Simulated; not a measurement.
`BC1CC1` + `CNC` → `BN(C)C` + `C1CC1` at 298.15 K and 1 bar (ligand exchange at a B–C bond).

Computed with an electronic-structure code on PBE0-D4/def2-TZVP structures; ΔE is electronic, products minus reactants. CCSD(T)/CBS adds triple-zeta CCSD(T) − MP2 to the extrapolated MP2 energy (def2 sets, frozen cores).

```csv
species,CCSD(T)/CBS energy (Eh),H − E (kJ/mol),S (J/(mol·K))
`BC1CC1`,-143.11681,257.8,288.3
`CNC`,-135.00321,256.9,271.4
`BN(C)C`,-160.43703,291.9,289.5
`C1CC1`,-117.73368,225.4,236.9
```

H − E and S are ideal-gas, rigid-rotor, harmonic terms from PBE0-D4/def2-TZVP. 1 Eh = 2625.50 kJ/mol, R = 8.31446 J/(mol·K).

By hand: ΔE, ΔH, ΔS and ΔG.

ΔE = (-160.43703) + (-117.73368) − (-143.11681) − (-135.00321) = -0.05069 Eh = -133.1 kJ/mol. Δ(H − E) = 291.9 + 225.4 − 257.8 − 256.9 = 2.6, so ΔH = -130.5 kJ/mol. ΔS = 289.5 + 236.9 − 288.3 − 271.4 = -33.3 J/(mol·K). ΔG = -130.5 − 298.15 × (-33.3)/1000 = -120.6 kJ/mol.

By hand: the equilibrium constant, and the temperature at which ΔG would vanish if ΔH and ΔS stayed fixed.

log₁₀ K = −ΔG/(RT ln 10) = 21.1. ΔG = 0 at ΔH/ΔS = 3919 K, far beyond where these terms or the molecules hold.

ΔH outweighs TΔS. A doubt of 5 kJ/mol in ΔE shifts log₁₀ K by 0.9 here. These are equilibria of isolated gas molecules and say nothing of rates. Largest T1 diagnostic: 0.012 (customary marks: 0.02 for closed shells, 0.045 for open ones).

Wall-clock times of runs on species here (9 to 12 atoms): PBE0-D4/def2-TZVP relaxation (4 runs), 9.5 to 36 s each; PBE0-D4/def2-TZVP vibrational analysis (4 runs), 67 s to 5 min each. They ran on 2 threads of Arm Neoverse V1 (where recorded). Some hosts were shared, so the times are rough. The program was a development build.
